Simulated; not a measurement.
The numbers below are computed, except where a source is named.
Q: Ionisation of neutral francium, [Rn] 7s1, to Fr+, [Rn], under several functionals. Dirac Kohn-Sham, spin-unpolarised, spherical densities, finite nucleus; a radial shooting solver on a logarithmic mesh with Libxc functionals. The NIST Atomic Spectra Database gives 4.073 eV (measured). Rank these functionals by the error of their Delta-SCF ionisation energy: SOGGA; exchange-only B88; BP86; B86b exchange with PBE correlation; exchange-only LDA; AM05; XLYP; LDA (Slater exchange, Perdew-Wang correlation).

A: From best to worst: BP86 4.107 eV (+0.034); XLYP 4.108 eV (+0.036); B86b exchange with PBE correlation 4.024 eV (-0.049); LDA (Slater exchange, Perdew-Wang correlation) 4.187 eV (+0.114); AM05 3.943 eV (-0.129); SOGGA 3.888 eV (-0.185); exchange-only B88 3.596 eV (-0.476); exchange-only LDA 3.495 eV (-0.577). Spin polarisation and multiplet splitting are left out, so open shells lie too high by an amount that depends on their filling.

Beside tabulated values, note that spin-unpolarised runs miss the spin-polarisation part of the exchange energy of open shells.

Cost: 16 timed runs behind this needed 0.13 to 0.15 s of wall time each (median 0.14 s), on one thread (processor not recorded).
